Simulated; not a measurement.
Values are calculated unless marked as measured or tabulated.
Hf3+, configuration [Xe] 4f14 5f1 (not the ground configuration).

Code: a radial shooting solver on a logarithmic mesh with Libxc functionals. Model: scalar-relativistic Kohn-Sham, SCAN, spin-unpolarised, spherical densities, finite nucleus; meta-GGA in the generalised Kohn-Sham scheme; Fermi nuclear charge, rms radius 5.347 fm.

Energy parts (eV):
total: -410241.86
kinetic: 449384.75
electron-nucleus: -1009621.58
Hartree: 158371.68
exchange-correlation: -8376.71

Orbitals (lengths in bohr, moments of r in powers of bohr; <r^-3> diverges for s and p1/2; r(max) is where P^2 peaks):
| orbital | occ. | eigenvalue (eV) | <r^-3> | <r^2> | <r^4> | r(max) |
|---|---|---|---|---|---|---|
| 1s | 2 | -65386.61 | - | 0.0004952 | 6.630e-07 | 0.01190 |
| 2s | 2 | -11236.32 | - | 0.007635 | 0.0001006 | 0.06800 |
| 2p | 6 | -9867.182 | 17790 | 0.006284 | 0.00007823 | 0.05567 |
| 3s | 2 | -2597.637 | - | 0.04965 | 0.003718 | 0.1918 |
| 3p | 6 | -2185.916 | 3930 | 0.05035 | 0.003983 | 0.1896 |
| 3d | 10 | -1698.025 | 509.3 | 0.04192 | 0.003104 | 0.1548 |
| 4s | 2 | -555.7238 | - | 0.2473 | 0.08879 | 0.4377 |
| 4p | 6 | -420.0485 | 896.7 | 0.2813 | 0.1183 | 0.4583 |
| 4d | 10 | -244.1558 | 99.02 | 0.3323 | 0.1796 | 0.4712 |
| 4f | 14 | -51.1633 | 15.62 | 0.5722 | 0.8224 | 0.4552 |
| 5s | 2 | -101.9629 | - | 1.419 | 2.954 | 1.010 |
| 5p | 6 | -69.3425 | 124.1 | 1.921 | 5.570 | 1.152 |
| 5f | 1 | -11.4626 | 0.2192 | 21.07 | 666.8 | 3.865 |

The highest occupied level is 5f at -11.463 eV. Summed over all electrons, <r^2> = 49.83 bohr^2, which gives a Langevin (diamagnetic) susceptibility term of -39.5 x 10^-6 cm^3/mol. The density falls to 0.001 e/bohr^3 at r = 4.49 bohr.

Empty levels of this run are not shown, since the potential may be unsettled where no density lies.

The calculation behind this took 0.14 s (wall time) on one thread (processor not recorded).
